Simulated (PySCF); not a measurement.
**[Tl(CCH)2]− relaxed at several levels**

Computed with PySCF 2.14.0, def2-SVP on the ligands, density fitting, scalar-relativistic core potentials, no spin-orbit coupling, vacuum. Each row is relaxed at its own level from the same template. Distances are means of the shortest metal–ligand contacts, charges and spins Mulliken's; removal energies are rigid, with the ligand's formal charge and no counterpoise, so too large; for an anion taken off a cation in vacuum most of it is the attraction of opposite charges, and multiply charged cations can part far more cheaply with an electron moved from ligand to metal.

| level | basis on the metal | point group | M–CCH (Å) | charge on M (e) | HOMO–LUMO gap (eV) | removal of one CCH (eV) | strongest infrared band, degenerate modes summed (cm⁻¹) | unstable modes (below −25 cm⁻¹) |
| --- | --- | --- | --- | --- | --- | --- | --- | --- |
| BP86 | def2-SVP with ECP60 | C2v | 2.446 | -0.03 | 2.84 | 2.06 | 281 | 0 |

Problem. What does the calculation give for PBE0, def2-SVP with ECP60?

Solution. point group: C2v, M–CCH (Å): 2.421, charge on M (e): 0.06, HOMO–LUMO gap (eV): 4.37, removal of one CCH (eV): 2.05, strongest infrared band, degenerate modes summed (cm⁻¹): 291, unstable modes (below −25 cm⁻¹): 0.
```xyz
7

Tl   -0.4019   -1.8898    0.0000
C    -0.0627   -0.2949    1.7893
C     0.0680    0.3198    2.8499
H     0.1879    0.8835    3.7588
C    -0.0627   -0.2949   -1.7893
C     0.0680    0.3198   -2.8499
H     0.1879    0.8835   -3.7588
```

Moved off a saddle point of the template and relaxed again: BP86, PBE0. One start shape was tried for each, so a minimum needn't be the lowest isomer.

Run times: 8 timed runs behind this (inputs of 7 atoms) took 0.5 to 65 s of wall time each (median 27 s), on 2 threads of Arm Neoverse V2. The hosts were shared, so the times are rough.
